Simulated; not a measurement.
Cm31+, 65 electrons, occupied as [Kr] 4d10 4f14 5s2 5p3 (the NIST ground configuration).

Calculated with a radial shooting solver on a logarithmic mesh with Libxc functionals: non-relativistic Kohn-Sham, TPSS, spin-polarised, spherical densities, point nucleus; open shells are filled with parallel spins first (spin-orbit coupling, left out, can overturn this in heavy ions); meta-GGA in the generalised Kohn-Sham scheme; relativity is left out, which matters for an element this heavy.

Energy parts (eV):
total: -761300.54
kinetic: 761190.76
electron-nucleus: -1745815.01
Hartree: 235035.20
exchange-correlation: -11711.48

Orbitals (lengths in bohr, moments of r in powers of bohr; r(max) is where P^2 peaks):
orbital,occ.,eigenvalue (eV),<r>,<r^4>,<1/r>,r(max)
1s up,1,-110711.4,0.01574,2.758e-07,95.46,0.01046
1s down,1,-110710.4,0.01574,2.758e-07,95.46,0.01046
2s up,1,-20108.23,0.06577,0.00004281,22.68,0.05648
2s down,1,-20107.85,0.06577,0.00004281,22.68,0.05648
2p up,3,-19509.29,0.05544,0.00002648,22.73,0.04370
2p down,3,-19508.50,0.05544,0.00002648,22.73,0.04370
3s up,1,-5789.422,0.1630,0.001350,8.982,0.1521
3s down,1,-5788.903,0.1630,0.001350,8.982,0.1521
3p up,3,-5494.965,0.1544,0.001166,8.946,0.1424
3p down,3,-5494.241,0.1544,0.001166,8.946,0.1424
3d up,5,-4947.832,0.1335,0.0007357,8.901,0.1108
3d down,5,-4947.089,0.1335,0.0007356,8.901,0.1108
4s up,1,-2116.578,0.3421,0.02425,4.143,0.3283
4s down,1,-2115.506,0.3419,0.02416,4.143,0.3284
4p up,3,-1977.792,0.3403,0.02452,4.072,0.3244
4p down,3,-1976.563,0.3401,0.02441,4.073,0.3245
4d up,5,-1719.701,0.3335,0.02432,3.936,0.3107
4d down,5,-1718.336,0.3332,0.02416,3.938,0.3108
4f up,7,-1362.402,0.3137,0.02160,3.734,0.2600
4f down,7,-1360.996,0.3132,0.02137,3.738,0.2599
5s up,1,-1043.535,0.6398,0.2771,2.160,0.6366
5s down,1,-1033.763,0.6394,0.2777,2.164,0.6354
5p up,3,-982.2229,0.6510,0.3013,2.104,0.6465
5p down,0,-972.6146,0.6510,0.3026,2.106,0.6454

The highest occupied level is 5p up at -982.22 eV. For comparison, the ionisation energy in NIST's Atomic Spectra Database is 1030 eV (theoretical). In exact Kohn-Sham theory the highest level is minus the ionisation energy, but local and semilocal functionals leave it too shallow, through self-interaction and a potential that decays too fast; potentials with the right tail come closer. The electron density at the nucleus is 6.4e+05 e/bohr^3. Spin moment in Bohr magnetons: 3. The density falls to 0.001 e/bohr^3 at r = 1.43 bohr. The spin density at the nucleus is -2.696 e/bohr^3 (1s -1.292, 2s 0.678, 3s 1.224, 4s 0.640, 5s -3.945).

The run behind this took 0.19 s on one thread (processor not recorded).
